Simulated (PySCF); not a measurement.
Compound: Au(CNMe)Cl, C2H3AuClN (singlet state).
Cartesian coordinates in Å at the PBE0-D3(BJ)/def2-SVP level; atoms count from 1:
```xyz
8
C2H3AuClN angstrom
Au    -0.011    0.009   -2.729
C     -0.007    0.001   -0.806
N      0.003   -0.005    0.358
C      0.006   -0.005    1.764
H      0.291    0.989    2.137
H      0.726   -0.749    2.135
H     -0.996   -0.257    2.140
Cl    -0.012    0.018   -4.998
```

Method used: PBE0-D3(BJ)/def2-SVP geometry optimisation, gas phase, def2 core potentials past Kr (PySCF 2.14.0).

**Question.** Which atoms are bound to Au1, and at what distances?

**Answer.** 2 atoms: C2 1.923 Å, Cl8 2.269 Å. The nearest atom not counted as bound is N3, at 3.09 Å.

**Question.** What is the shape at Au1?

**Answer.** Linear: angle 179.9°.

**Question.** What are the other bond lengths?

**Answer.** C2–N3 1.164 Å; N3–C4 1.406 Å; C4–H5, C4–H6, C4–H7 1.100 Å.

**Question.** Give some angles away from the centre.

**Answer.** Au1–C2–N3 179.7°, C2–N3–C4 179.6°.

**Question.** What are the rotational constants (commonest isotopes, rigid rotor)?

**Answer.** A = 156211, B = 763.3, C = 763.3 MHz: a prolate symmetric top.

Point group: C3v (every atom within 0.08 Å of its image). Charge 0, singlet. PBE0-D3(BJ)/def2-SVP frequencies: not computed here.

Time and hardware: the PBE0-D3(BJ)/def2-SVP geometry optimisation behind this (8 atoms in its input) took 21 s on one thread (processor not recorded).
